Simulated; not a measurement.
The numbers below are computed, except where a source is named.
Species: Np17+. Configuration: [Xe] 4f14 5d8 (the NIST ground configuration).

Code: a radial shooting solver on a logarithmic mesh with Libxc functionals. Model: Dirac Kohn-Sham, relativistic LDA (MacDonald-Vosko exchange, VWN5 correlation), spin-unpolarised, spherical densities, finite nucleus; open shells fill j = l - 1/2 first; Fermi nuclear charge, rms radius 5.7436 fm.

Energy parts (hartree):
total: -28687.4146
kinetic: 35128.0064
electron-nucleus: -73189.1691
Hartree: 9763.9399
exchange-correlation: -390.1918

Orbitals (lengths in bohr, moments of r in powers of bohr; r(90%) holds 90 % of the orbital's charge):
| orbital | occ. | eigenvalue (hartree) | <r^2> | <1/r> | r(90%) | <r> | small-component weight |
|---|---|---|---|---|---|---|---|
| 1s1/2 | 2 | -4341.144 | 0.0002568 | 124.1 | 0.0250 | 0.01351 | 1.29e-01 |
| 2s1/2 | 2 | -824.7495 | 0.003772 | 31.46 | 0.0885 | 0.05589 | 3.06e-02 |
| 2p1/2 | 2 | -797.1629 | 0.002591 | 31.43 | 0.0765 | 0.04517 | 3.08e-02 |
| 2p3/2 | 4 | -651.0991 | 0.003751 | 23.00 | 0.0902 | 0.05547 | 2.60e-02 |
| 3s1/2 | 2 | -218.0545 | 0.02436 | 11.45 | 0.215 | 0.1454 | 1.05e-02 |
| 3p1/2 | 2 | -205.2845 | 0.02182 | 11.37 | 0.207 | 0.1364 | 1.05e-02 |
| 3p3/2 | 4 | -171.4737 | 0.02791 | 9.135 | 0.232 | 0.1549 | 9.08e-03 |
| 3d3/2 | 4 | -150.9851 | 0.02087 | 9.047 | 0.207 | 0.1334 | 8.99e-03 |
| 3d5/2 | 6 | -144.1153 | 0.02249 | 8.598 | 0.214 | 0.1388 | 8.64e-03 |
| 4s1/2 | 2 | -64.65233 | 0.1124 | 4.926 | 0.452 | 0.3153 | 3.86e-03 |
| 4p1/2 | 2 | -58.83077 | 0.1117 | 4.821 | 0.454 | 0.3131 | 3.76e-03 |
| 4p3/2 | 4 | -49.91597 | 0.1387 | 4.048 | 0.505 | 0.3495 | 3.21e-03 |
| 4d3/2 | 4 | -40.55781 | 0.1372 | 3.877 | 0.511 | 0.3451 | 3.01e-03 |
| 4d5/2 | 6 | -38.90793 | 0.1457 | 3.719 | 0.526 | 0.3559 | 2.88e-03 |
| 4f5/2 | 6 | -26.54897 | 0.1370 | 3.466 | 0.530 | 0.3425 | 2.55e-03 |
| 4f7/2 | 8 | -26.11000 | 0.1411 | 3.407 | 0.537 | 0.3477 | 2.49e-03 |
| 5s1/2 | 2 | -23.17942 | 0.4618 | 2.243 | 0.904 | 0.6432 | 1.31e-03 |
| 5p1/2 | 2 | -20.83650 | 0.4934 | 2.143 | 0.939 | 0.6637 | 1.23e-03 |
| 5p3/2 | 4 | -18.53403 | 0.5989 | 1.870 | 1.03 | 0.7319 | 1.05e-03 |
| 5d3/2 | 4 | -14.96982 | 0.7006 | 1.695 | 1.13 | 0.7890 | 8.99e-04 |
| 5d5/2 | 4 | -14.58856 | 0.7361 | 1.642 | 1.16 | 0.8091 | 8.64e-04 |

The highest occupied level is 5d5/2 at -396.97 eV. The density falls to 0.001 e/bohr^3 at r = 1.88 bohr. The electron density at the nucleus is 6.631e+06 e/bohr^3. Summed over all electrons, <r^2> = 14.88 bohr^2, which gives a Langevin (diamagnetic) susceptibility term of -11.8 x 10^-6 cm^3/mol. For comparison, the ionisation energy in NIST's Atomic Spectra Database is 408 eV (theoretical). In exact Kohn-Sham theory the highest level is minus the ionisation energy; the functional's error, spin-orbit coupling or QED terms that a run lacks, the filling of open shells and the uncertainty of a tabulated value can all part the two.

Beside tabulated values, note that spin-unpolarised runs miss the spin-polarisation part of the exchange energy of open shells.

The calculation behind this needed 0.14 s on one thread (processor not recorded).
